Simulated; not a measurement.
Coupled-cluster diagnostics for Ge2C5.

Geometry of the singlet (r2SCAN-D4/def2-SVP):

```xyz
7

Ge   -0.8141    1.7527   -0.2761
Ge    0.9029   -2.1530    1.1410
C     0.4767   -0.9439   -0.1799
C    -0.5725    0.8313    1.5088
C    -0.0029   -0.2329    1.0153
C     0.2080   -0.1298   -1.2595
C    -0.1981    0.8755   -1.9496
```

Correlated methods freeze 23 core orbitals; core or outer-core shells of Ge are correlated, in sets that lack core-valence functions. Another isomer (singlet) lies 0.40 eV lower at PBE0-D4/def2-TZVP; other spin states weren't run for this one.

Problem. Estimate the CCSD(T) correlation energy, the shares of MP2 and (T), T1 and the reference's ⟨S²⟩ for: charge 0, singlet, own geometry in def2-SVP; and the rough time on 4 threads of Arm Neoverse V1 on a shared host.

Solution. 
| state | basis | correlation (eV) | MP2 share (%) | (T) share (%) | T1 | ⟨S²⟩ (pure) | wall time | remarks |
| --- | --- | --- | --- | --- | --- | --- | --- | --- |
| charge 0, singlet, own geometry | def2-SVP | -30.378 | 96.0 | 5.9 | 0.020 | 0.00 (0.00) | 28 s | restricted SCF unstable |
Customary marks for T1 are 0.02 (closed shells), 0.045 (open shells) and about 0.05 (3d metals). T1 stays under 0.02 throughout.
